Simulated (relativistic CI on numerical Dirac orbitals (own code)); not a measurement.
**Cm⁹³⁺: sensitivity of the levels to the model**

Base calculation: Dirac-Coulomb-Breit CI, separate exchange-only KLI orbitals for each configuration, QED by a radiative potential, unscaled Slater integrals.

CI space (outside the closed core 1s2): 2s, 2p, 3s, 3p, 3d, 4s, 4p, 4d, 4f, 5s, 5p, 5d, 5f, 5g. Levels of other configurations are missing.

Variants: (1) non-relativistic limit; (2) one mean potential for all configurations. Shifts of the energy above 2s 2S_1/2, in eV, for the lowest level and the first level of each name with at least 55 % of one term (blank where a level changes its place among those of its configuration and J or its character, or is not in the variant):

```csv
Level,Base,Δ(1),Δ(2)
2s 2S_1/2,0.0,0.0,0.0
2p 2P°_1/2,305.5,-126.1,+0.7
2p 2P°_3/2,5469.0,-5289.6,+0.4
3s 2S_1/2,20941.0,-4059.0,-0.4
3p 2P°_1/2,21018.7,-4086.5,-0.3
3p 2P°_3/2,22563.3,-5631.0,-0.3
3d 2D_3/2,22573.3,-5619.4,-0.6
3d 2D_5/2,22954.2,-6000.3,-0.6
4s 2S_1/2,28004.4,-5235.8,-0.6
4p 2P°_1/2,28034.9,-5245.4,-0.5
4p 2P°_3/2,28677.9,-5888.5,-0.5
4d 2D_3/2,28682.4,-5884.0,-0.6
4f 2F°_5/2,28844.5,-6045.6,-0.6
4d 2D_5/2,28844.7,-6046.3,-0.6
4f 2F°_7/2,28921.2,-6122.3,-0.6
5s 2S_1/2,31171.5,-5683.0,-0.6
5p 2P°_1/2,31186.4,-5687.4,-0.5
5p 2P°_3/2,31511.3,-6012.2,-0.6
5d 2D_3/2,31513.6,-6010.0,-0.6
5f 2F°_5/2,31596.8,-6092.9,-0.6
5d 2D_5/2,31596.8,-6093.2,-0.6
5g 2G_7/2,31636.2,-6132.3,-0.6
```

At this charge energies of transitions that change n are usually good to better than 1 %, and those within a shell (Δn = 0) to a few per cent.

Ionisation energy from the two ground configurations alone: base 36490.7 eV. The NIST ASD value (theoretical) is 36493 eV.

Run times: 3 timed runs behind this took 0.17 to 0.66 s of wall time each, on one thread (processor not recorded).
